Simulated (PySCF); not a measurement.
Molecule: `FC(F)(F)C1CC1`, C4H5F3.

Cartesian coordinates in Å; atom numbers follow the order of the lines, from 1:
```xyz
12

F     1.2934    0.3023    1.4605
C     1.4109    0.0868    0.1429
F     2.1108    1.1251   -0.3509
F     2.2041   -0.9916    0.0038
C     0.0932   -0.0878   -0.5495
C    -1.0257   -0.7726    0.1814
C    -1.0901    0.6992   -0.0650
H     0.2208   -0.2591   -1.6102
H    -0.8320   -1.1141    1.1866
H    -1.6660   -1.4266   -0.3892
H    -0.9425    1.3645    0.7719
H    -1.7757    1.0735   -0.8084
```

Frames of a GFN2-xTB Langevin trajectory at 300 K; GIAO PBE0/pcSseg-1 shieldings in PySCF 2.14, gas phase, non-relativistic; equivalent atoms averaged within each frame.

Referencing at the same level of theory: CFCl3 for ¹⁹F (170.95 ppm); TMS for ¹³C (186.93 ppm) and ¹H (31.72 ppm). The references are static minima.

Q: How do the shifts (ppm) fluctuate along the trajectory?

A: 
| time (fs) | F1/F3/F4 | C2 | C5 | C6/C7 | H8 | H10/H12 | H9/H11 |
| --- | --- | --- | --- | --- | --- | --- | --- |
| optimised geometry | -85.4 | 136.1 | 16.5 | 4.3 | 1.37 | 0.70 | 0.83 |
| 250 | -66.9 | 137.7 | 19.0 | 9.0 | 1.88 | 1.50 | 1.08 |
| 425 | -61.3 | 139.9 | 19.9 | 8.8 | 1.83 | 0.80 | 1.10 |
| 625 | -81.9 | 133.1 | 23.1 | 9.1 | 1.91 | 0.75 | 0.53 |
| 800 | -88.2 | 134.3 | 23.6 | 4.8 | 2.10 | 0.73 | 1.06 |
| 1000 | -83.0 | 136.8 | 19.9 | 6.2 | 0.85 | 1.10 | 1.15 |
| mean of frames | -76.2 | 136.4 | 21.1 | 7.6 | 1.71 | 0.97 | 0.98 |
| standard deviation | 11.5 | 2.7 | 2.1 | 2.0 | 0.49 | 0.33 | 0.26 |

5 frames give an uncertainty of the mean of about the standard deviation over 2.2 at best, since frames this close in time may not be independent; classical motion lacks zero-point vibration, and the reference would need the same averaging.

Run times: 6 timed runs behind this (PBE0/pcSseg-1 NMR shielding; inputs of 12 atoms) needed 9.7 to 11 s of wall time each (median 10 s), on one thread of Intel Xeon Platinum 8559C (where recorded). Some hosts were shared, so the times are rough.
